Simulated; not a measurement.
Start from `C[N](C)[GaH2]` and change one atom or group to get `CN(C)C=O`.

PBE0-D4/def2-TZVP geometries, multiplicity 1. Each molecule was computed in one conformer, which needn't be the lowest.

Scalar relativity is left out up to krypton.

| property | `C[N](C)[GaH2]` |
| --- | --- |
| size of the dipole moment (ωB97M-V/def2-TZVPP) / D | 0.66 |
| HOMO energy (PBE0/def2-TZVPP) / eV | -6.34 |
| LUMO energy (PBE/def2-TZVPP) / eV | -1.58 |
| HOMO–LUMO gap (ωB97M-V/def2-TZVPP) / eV | 9.42 |
| HOMO energy (PBE/def2-TZVPP) / eV | -5.19 |
| size of the dipole moment (B3LYP/def2-TZVPP) / D | 0.82 |

**Question.** Give the same properties after the change, and the shifts. (Best estimate.)

**Answer.** The program gave:
| property | `CN(C)C=O` | shift |
| --- | --- | --- |
| size of the dipole moment (ωB97M-V/def2-TZVPP) / D | 3.97 | 3.31 |
| HOMO energy (PBE0/def2-TZVPP) / eV | -7.13 | -0.79 |
| LUMO energy (PBE/def2-TZVPP) / eV | -0.43 | 1.15 |
| HOMO–LUMO gap (ωB97M-V/def2-TZVPP) / eV | 11.84 | 2.42 |
| HOMO energy (PBE/def2-TZVPP) / eV | -5.80 | -0.61 |
| size of the dipole moment (B3LYP/def2-TZVPP) / D | 4.00 | 3.18 |

With PBE0 the HOMO falls by 0.79 eV and the LUMO rises by 1.49 eV, so the gap widens by about 2.28 eV. PBE moves the HOMO by -0.61 eV and ωB97M-V by -0.77 eV. Dipoles are sizes alone; their direction can turn.

B3LYP here is the variant with VWN-RPA as its local correlation; programs differ in this.

Positive LUMOs are unbound, so they and the gaps depend on the basis.

Wall times of runs on species here (12 atoms): PBE0-D4/def2-TZVPP single point (2 runs), 2.5 to 3.2 s each; B97M-V/def2-TZVPP single point (2 runs), 7 to 11 s each; wB97M-V/def2-TZVPP single point (2 runs), 8 to 13 s each; PBE0-D4/def2-TZVP relaxation (2 runs), 18 to 25 s each; PBE0-D4/def2-TZVP vibrational analysis (2 runs), 1.8 to 2.8 min each. They ran on 4 threads of Arm Neoverse V1 or Arm Neoverse V2. The hosts were shared, and the program was a development build.
